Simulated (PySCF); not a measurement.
```xyz
18

O      2.9431    -0.1402    -0.3686
Si     1.4282    -0.7420    -0.1728
O      1.1545    -1.8848    -1.3138
O      1.2353    -1.2841     1.3592
O      0.3208     0.5153    -0.3779
Si    -1.3097     0.4080    -0.6470
O     -1.8061     1.4867    -1.7784
O     -1.5333    -1.1592    -1.1821
O     -2.1550     0.7047     0.7166
H      3.2673    -0.1347    -1.2735
H      0.2028    -2.0300    -1.4430
H      0.8906    -0.6142     1.9717
H     -1.5199     1.3165    -2.6800
H     -2.3774    -1.5614    -0.9541
H     -1.5998     0.8237     1.5075
O      0.0897     1.1101     2.2903
H      0.4122     1.4029     1.4197
H      0.3570     1.7826     2.9262
```

Charge 0, multiplicity 1.

Question: Give the Mulliken and meta-Löwdin atomic charges from ωB97X-D3(BJ)/def2-TZVP // PBE0-D3(BJ)/def2-SVP in PySCF.

Answer: 
| atom | Mulliken (e) | meta-Löwdin (e) |
|---|---|---|
| O1 | -0.52 | -0.76 |
| Si2 | 0.77 | 1.63 |
| O3 | -0.52 | -0.77 |
| O4 | -0.51 | -0.77 |
| O5 | -0.47 | -0.87 |
| Si6 | 0.77 | 1.63 |
| O7 | -0.50 | -0.75 |
| O8 | -0.57 | -0.77 |
| O9 | -0.52 | -0.77 |
| H10 | 0.33 | 0.36 |
| H11 | 0.34 | 0.36 |
| H12 | 0.34 | 0.35 |
| H13 | 0.33 | 0.36 |
| H14 | 0.34 | 0.36 |
| H15 | 0.35 | 0.36 |
| O16 | -0.67 | -0.66 |
| H17 | 0.36 | 0.35 |
| H18 | 0.34 | 0.36 |
